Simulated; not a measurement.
All-electron atom: Th+ in [Rn] 5f1 7s2 (not the ground configuration). Method: scalar-relativistic Kohn-Sham, PBEsol, spin-polarised, spherical densities, finite nucleus; open shells are filled with parallel spins first (spin-orbit coupling, left out, can overturn this in heavy ions); Fermi nuclear charge, rms radius 5.7848 fm; computed with a radial shooting solver on a logarithmic mesh with Libxc functionals.

Radial electron density D(r) = 4 pi r^2 rho(r):

| r (bohr) | D(r) (e/bohr) | spin D(r) |
|---|---|---|
| 0.001981 | 46.14 | 0.00000176 |
| 0.002324 | 55.16 | 0.00000192 |
| 0.002728 | 65.22 | 0.00000198 |
| 0.003201 | 76.14 | 0.00000182 |
| 0.003756 | 87.56 | 0.00000129 |
| 0.004408 | 98.97 | 1.52e-07 |
| 0.005132 | 109.1 | -0.00000183 |
| 0.006022 | 118.3 | -0.00000535 |
| 0.007067 | 125.1 | -0.0000111 |
| 0.008294 | 128.7 | -0.0000200 |
| 0.009733 | 128.6 | -0.0000334 |
| 0.01133 | 125.6 | -0.0000517 |
| 0.0133 | 120.4 | -0.0000787 |
| 0.0156 | 115.4 | -0.000116 |
| 0.01831 | 113.7 | -0.000165 |
| 0.02149 | 117.9 | -0.000230 |
| 0.02502 | 128.6 | -0.000310 |
| 0.02936 | 145.3 | -0.000422 |
| 0.03445 | 162.8 | -0.000572 |
| 0.04043 | 174.2 | -0.000770 |
| 0.04744 | 173.9 | -0.000993 |
| 0.05523 | 162.9 | -0.00111 |
| 0.06481 | 147.2 | -0.000766 |
| 0.07606 | 138.7 | 0.000930 |
| 0.08925 | 144.8 | 0.00559 |
| 0.1047 | 160.2 | 0.0156 |
| 0.1229 | 168.2 | 0.0332 |
| 0.1431 | 156.6 | 0.0581 |
| 0.1679 | 128.5 | 0.0902 |
| 0.1971 | 105.0 | 0.121 |
| 0.2312 | 102.9 | 0.138 |
| 0.2714 | 115.1 | 0.130 |
| 0.3159 | 118.8 | 0.0956 |
| 0.3707 | 101.5 | 0.0428 |
| 0.4351 | 72.14 | 0.00157 |
| 0.5105 | 49.10 | 0.00895 |
| 0.5991 | 39.32 | 0.0925 |
| 0.6975 | 35.97 | 0.241 |
| 0.8185 | 30.75 | 0.431 |
| 0.9605 | 22.86 | 0.594 |
| 1.127 | 15.81 | 0.676 |
| 1.323 | 11.49 | 0.661 |
| 1.54 | 9.032 | 0.572 |
| 1.807 | 6.780 | 0.435 |
| 2.121 | 4.544 | 0.296 |
| 2.489 | 2.756 | 0.184 |
| 2.92 | 1.672 | 0.105 |
| 3.427 | 1.107 | 0.0532 |
| 3.99 | 0.7651 | 0.0231 |
| 4.682 | 0.4579 | 0.00630 |
| 5.494 | 0.2167 | 0.000161 |
| 6.448 | 0.07753 | -0.000814 |
| 7.566 | 0.02025 | -0.000435 |
| 8.809 | 0.004014 | -0.000129 |
| 10.34 | 0.0004829 | -0.0000211 |

D(r) has 4 maxima, at r = 0.00898, 0.0438, 0.122, 0.304 bohr, and minima at 0.0179, 0.0773, 0.217 bohr, inside which lie 1.84, 10.88, 30.17 electrons.

The run behind this needed 0.26 s (wall time) on one thread (processor not recorded).
